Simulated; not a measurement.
`[CH3][Ga]([F])[SH]` + CH₃SH → `C[S][Ga]([CH3])[F]` + H₂S at 400 K and 1 bar (ligand exchange at a Ga–S bond).

Calculated with an electronic-structure code (gas phase, PBE0-D4/def2-TZVP geometries, no zero-point term in ΔE). CCSD(T)/CBS adds triple-zeta CCSD(T) − MP2 to the extrapolated MP2 energy (def2 sets, frozen cores). This one scheme is used for every species. For Ga outer-core shells are correlated without core-valence functions, which leaves a few kJ/mol of doubt a bond. Scalar relativity is left out up to krypton. One conformer a species, not always the lowest.

| species | CCSD(T)/CBS energy (Eh) | H − E (kJ/mol) | S (J/(mol·K)) |
| --- | --- | --- | --- |
| `[CH3][Ga]([F])[SH]` | -2462.06172 | 156.2 | 390.9 |
| CH₃SH | -438.22835 | 138.7 | 269.4 |
| `C[S][Ga]([CH3])[F]` | -2501.31492 | 241.0 | 448.3 |
| H₂S | -398.97279 | 53.4 | 215.9 |

H − E and S are ideal-gas, rigid-rotor, harmonic terms from PBE0-D4/def2-TZVP, for one conformer and one mirror image of each species. 1 Eh = 2625.50 kJ/mol, R = 8.31446 J/(mol·K).

Task: By hand: ΔE, ΔH, ΔS and ΔG.

Result: ΔE = (-2501.31492) + (-398.97279) − (-2462.06172) − (-438.22835) = 0.00236 Eh = 6.2 kJ/mol. Δ(H − E) = 241.0 + 53.4 − 156.2 − 138.7 = -0.5, so ΔH = 5.7 kJ/mol. ΔS = 448.3 + 215.9 − 390.9 − 269.4 = 3.9 J/(mol·K). ΔG = 5.7 − 400 × (3.9)/1000 = 4.1 kJ/mol.

Task: By hand: the equilibrium constant, and the temperature at which ΔG would vanish if ΔH and ΔS stayed fixed.

Result: log₁₀ K = −ΔG/(RT ln 10) = -0.5. ΔG = 0 at ΔH/ΔS = 1462 K, though so small a ΔH makes that figure unsure.

The number of gas molecules stays the same, so ΔS is small and ΔH decides. The sign of ΔG lies within the doubt. A doubt of 5 kJ/mol in ΔE shifts log₁₀ K by 0.7 here. Other conformers and mirror images would add mixing entropy, several J/(mol·K) or more a flexible species. Modes under 60 cm⁻¹, often nearly free rotors, make the harmonic entropy too high. These are equilibria of isolated gas molecules and say nothing of rates. Largest T1 diagnostic: 0.013 (customary marks: 0.02 for closed shells, 0.045 for open ones).

Wall times of runs on species here (3 to 11 atoms): PBE0-D4/def2-TZVP relaxation (4 runs), 0.6 to 90 s each; PBE0-D4/def2-TZVP vibrational analysis (4 runs), 2.9 to 93 s each. They ran on 2 to 4 threads of various AMD EPYC, Arm Neoverse and Intel Xeon processors (where recorded). Some hosts were shared, so the times are rough. The program was a development build.
